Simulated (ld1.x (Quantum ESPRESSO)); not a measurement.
**Ho (Z = 67): PAW pseudisation with PW91, scalar-relativistic reference atom.**

The input file (ld1.x (Quantum ESPRESSO) 7.5):

```
&input
   title='Ho', zed=67., rel=1, dft='PW91', iswitch=3,
   config='[Xe] 4f11 5d0 6s1 6p0',
   nld=4, rlderiv=4.00, eminld=-3.0, emaxld=5.0, deld=0.02
 /
 &inputp
   pseudotype=3, lpaw=.true., tm=.true., lloc=-1, rcloc=3.65,
   nlcc=.true., new_core_ps=.true., rcore=0.70,
   which_augfun='BESSEL', rmatch_augfun=0.85,
   file_pseudopw='Ho.UPF', file_wfcaegen='ae.wfc', file_wfcncgen='nc.wfc', file_beta='beta', file_chi='chi', file_wfcusgen='us.wfc'
 /
8
6S  1  0   1.00   0.00  3.05  3.70  0.0
6S  1  0   0.00   0.35  3.05  3.70  0.0
6P  2  1   0.00   0.00  2.45  3.25  0.0
6P  2  1   0.00   2.40  2.45  3.25  0.0
5D  3  2   0.00   0.00  2.20  2.35  0.0
5D  3  2   0.00   0.35  2.20  2.35  0.0
4F  4  3  11.00   0.00  1.15  1.25  0.0
4F  4  3   0.00   1.90  1.15  1.25  0.0
 &test
   configts(1)='4f11 5d0 6s1 6p0'
 /
```

Command:

```bash
ld1.x < Ho.in > Ho.out
```

Output (shortened: banner, matrices, multipoles, cross overlaps and the repeated all-electron block are left out):

```
Program LD1 v.7.5
     --------------------------- All-electron run ----------------------------

     Ho
     scalar relativistic calculation

     atomic number is 67.00
     dft =PW91   lsd =0 sic =0 latt =0  beta=0.20 tr2=1.0E-14
     Exchange-correlation= PW91
                           (   1   4   2   2   0   0   0)
     mesh =1265 r(mesh) =  99.01857 a.u. xmin = -7.00 dx = 0.01250
     1 Ry =  13.60569312 eV, c = 137.03599908

     n l     nl                  e(Ry)          e(Ha)          e(eV)
     1 0     1S 1( 2.00)     -4080.1042     -2040.0521    -55512.6454
     2 0     2S 1( 2.00)      -682.8619      -341.4309     -9290.8091
     2 1     2P 1( 6.00)      -604.9910      -302.4955     -8231.3222
     3 0     3S 1( 2.00)      -152.8792       -76.4396     -2080.0270
     3 1     3P 1( 6.00)      -129.0875       -64.5438     -1756.3250
     4 0     4S 1( 2.00)       -30.5767       -15.2883      -416.0167
     4 1     4P 1( 6.00)       -22.7487       -11.3743      -309.5113
     3 2     3D 1(10.00)       -98.9104       -49.4552     -1345.7443
     5 0     5S 1( 2.00)        -4.1914        -2.0957       -57.0271
     5 1     5P 1( 6.00)        -2.3882        -1.1941       -32.4938
     4 2     4D 1(10.00)       -12.1790        -6.0895      -165.7031
     4 3     4F 1(11.00)        -0.7146        -0.3573        -9.7230
     5 2     5D 1( 0.00)        -0.5008        -0.2504        -6.8133
     6 0     6S 1( 1.00)        -0.6595        -0.3298        -8.9730
     6 1     6P 1( 0.00)        -0.4025        -0.2012        -5.4759

     final scf error:  4.5E-15 reached in  32 iterations

     Etot =  -25235.044479 Ry,  -12617.522240 Ha, -343340.271127 eV

     Ekin =   27294.427817 Ry,   13647.213908 Ha,  371359.608840 eV
     Encl =  -61811.889622 Ry,  -30905.944811 Ha, -840993.601548 eV
     Eh   =    9825.455089 Ry,    4912.727545 Ha,  133682.126738 eV
     Exc  =    -543.037763 Ry,    -271.518881 Ha,   -7388.405157 eV

     normalization and overlap integrals

     s(1S/1S) =  1.000000  <r> =   0.0207  <r2> =    0.0006  r(max) =   0.0132
     s(2S/2S) =  1.000000  <r> =   0.0881  <r2> =    0.0092  r(max) =   0.0749
     s(2P/2P) =  1.000000  <r> =   0.0781  <r2> =    0.0074  r(max) =   0.0605
     s(3S/3S) =  1.000000  <r> =   0.2298  <r2> =    0.0604  r(max) =   0.2113
     s(3P/3P) =  1.000000  <r> =   0.2289  <r2> =    0.0607  r(max) =   0.2086
     s(4S/4S) =  1.000000  <r> =   0.5188  <r2> =    0.3038  r(max) =   0.4821
     s(4P/4P) =  1.000000  <r> =   0.5501  <r2> =    0.3443  r(max) =   0.5068
     s(3D/3D) =  1.000000  <r> =   0.2078  <r2> =    0.0507  r(max) =   0.1687
     s(5S/5S) =  1.000000  <r> =   1.2764  <r2> =    1.8360  r(max) =   1.1278
     s(5P/5P) =  1.000000  <r> =   1.5175  <r2> =    2.6253  r(max) =   1.2941
     s(4D/4D) =  1.000000  <r> =   0.5965  <r2> =    0.4132  r(max) =   0.5196
     s(4F/4F) =  1.000000  <r> =   0.8495  <r2> =    0.9983  r(max) =   0.5261
     s(5D/5D) =  1.000000  <r> =   2.7912  <r2> =    9.4816  r(max) =   2.0043
     s(6S/6S) =  1.000000  <r> =   3.6697  <r2> =   15.1961  r(max) =   3.1829
     s(6P/6P) =  1.000000  <r> =   4.8252  <r2> =   26.2390  r(max) =   4.1384

     ------------------------ End of All-electron run ------------------------

     --------------------- Generating PAW atomic setup --------------------

      Generating local potential from pseudized AE potential:
      Matching radius rcloc =   3.6500

      Local pseudo, rcloc= 3.652 Estimated cut-off energy=     4.67 Ry

      Computing core charge for nlcc:

       r > 0.70 : true rho core
      Core charge pseudized with two Bessel functions
      Integrated core pseudo-charge :  35.64
      Wfc-us  6S rcutus= 3.745  Estimated cut-off energy=     3.37 Ry
      Wfc-us  6S rcutus= 3.745  Estimated cut-off energy=     6.06 Ry
      Wfc-us  6P rcutus= 3.223  Estimated cut-off energy=     6.70 Ry
      Wfc-us  6P rcutus= 3.223  Estimated cut-off energy=    12.18 Ry
      Wfc-us  5D rcutus= 2.329  Estimated cut-off energy=    20.71 Ry
      Wfc-us  5D rcutus= 2.329  Estimated cut-off energy=    23.58 Ry
      Wfc-us  4F rcutus= 1.246  Estimated cut-off energy=   102.01 Ry
      Wfc-us  4F rcutus= 1.246  Estimated cut-off energy=   168.58 Ry

     Required augmentation: BESSEL   radius:    0.850000
     Suggested rho cutoff for augmentation: 210.65 Ry

     Estimated PAW energy = -650.932871 Ryd

     ------------------- End of pseudopotential generation -------------------

     Computing logarithmic derivative in   4.01115

       Warning: n=2, l=1 expected 0 nodes, found 1
       Setting wfc to zero for this iteration
       (This warning will only be printed once per wavefunction)

       Zero norm: self consistency problem; state:  4 (l=  1, j=0.0)
     Computing logarithmic derivative in   4.01115
     Computing the partial wave expansion
     R is outside the sphere for l=    0 j= 0.00
     R is outside the sphere for l=    0 j= 0.00
     R is outside the sphere for l=    1 j= 0.00
     R is outside the sphere for l=    1 j= 0.00
     R is outside the sphere for l=    2 j= 0.00
     R is outside the sphere for l=    2 j= 0.00
     R is outside the sphere for l=    3 j= 0.00
     R is outside the sphere for l=    3 j= 0.00

     ---------------------- Testing the pseudopotential ----------------------

     Ho
     scalar relativistic calculation

     atomic number is 67.00   valence charge is 13.00
     dft = SLA  PW   GGX  GGC   lsd =0 sic =0 latt =0  beta=0.20 tr2=1.0E-14
     mesh =1265 r(mesh) =  99.01857 xmin = -7.00 dx = 0.01250

     n l     nl             e AE (Ry)        e PS (Ry)    De AE-PS (Ry)
     4 3     4F   1(11.00)       -0.71463       -0.71468        0.00005
     3 2     5D   1( 0.00)       -0.50077       -0.50079        0.00002
     1 0     6S   1( 1.00)       -0.65951       -0.65952        0.00002
     2 1     6P   1( 0.00)       -0.40247       -0.40247        0.00000

     eps = 7.2E-15  iter =  9

     Etot =  -25235.044479 Ry,  -12617.522240 Ha, -343340.271127 eV
     Etotps =  -650.932869 Ry,    -325.466434 Ha,   -8856.392857 eV

     Ekin =     496.799370 Ry,     248.399685 Ha,    6759.299773 eV
     Encl =    -747.586442 Ry,    -373.793221 Ha,  -10171.431717 eV
     Ehrt =     142.891874 Ry,      71.445937 Ha,    1944.142993 eV
     Ecxc =    -543.037671 Ry,    -271.518836 Ha,   -7388.403906 eV
     (Ecc =    -124.876429 Ry,     -62.438214 Ha,   -1699.030365 eV)

     ---------------------- End of pseudopotential test ----------------------
```

The ghost test of this file was not conclusive. Its overlap operator is not positive definite in a basis up to 400 Ry (lowest eigenvalue s -10.12), so the file is unfit for use: the generalised eigenproblem breaks down once the basis is large enough, and its test numbers describe a broken file.

Generation and configuration tests took about 1.5 s on one core of a shared server CPU.

Transferability test of the new file with ld1.x, input:

```
&input
   title='Ho', zed=67., rel=1, dft='PW91', iswitch=2,
   config='[Xe] 4f11 5d0 6s1 6p0'
 /
 &test
   file_pseudo='Ho.UPF', nconf=8,
   configts(1)='4f11 5d0 6s1 6p0',
   configts(2)='4f11 5d0 6s2 6p0',
   configts(3)='4f11 5d0 6s0 6p0',
   configts(4)='4f10 5d0 6s0 6p0',
   configts(5)='4f11 5d0 6s1.5 6p0',
   configts(6)='4f11 5d0 6s0 6p2',
   configts(7)='4f10 5d1 6s1 6p0',
   configts(8)='4f11 5d1 6s1 6p0'
 /
```

```bash
ld1.x < Ho.test.in > Ho.test.out
```

Pseudopotential blocks of its output, shortened (energy terms left out; the distinct warnings before each block abridged to one line each):

```
     Warning: n=2, l=1 expected 0 nodes, found 1
     ---------------------- Testing the pseudopotential ----------------------

     n l     nl             e AE (Ry)        e PS (Ry)    De AE-PS (Ry)
     4 3     4F   1(11.00)       -0.71463       -0.71468        0.00005
     3 2     5D   1( 0.00)       -0.50077       -0.50079        0.00002
     1 0     6S   1( 1.00)       -0.65951       -0.65952        0.00002
     2 1     6P   1( 0.00)       -0.40247       -0.40247        0.00000

     eps = 6.6E-15  iter =  9

     Etot =  -25235.044479 Ry,  -12617.522240 Ha, -343340.271127 eV
     Etotps =  -650.932869 Ry,    -325.466435 Ha,   -8856.392865 eV

     ---------------------- End of pseudopotential test ----------------------
```

The test run then stopped with an error in normalize: “negative norm?”.
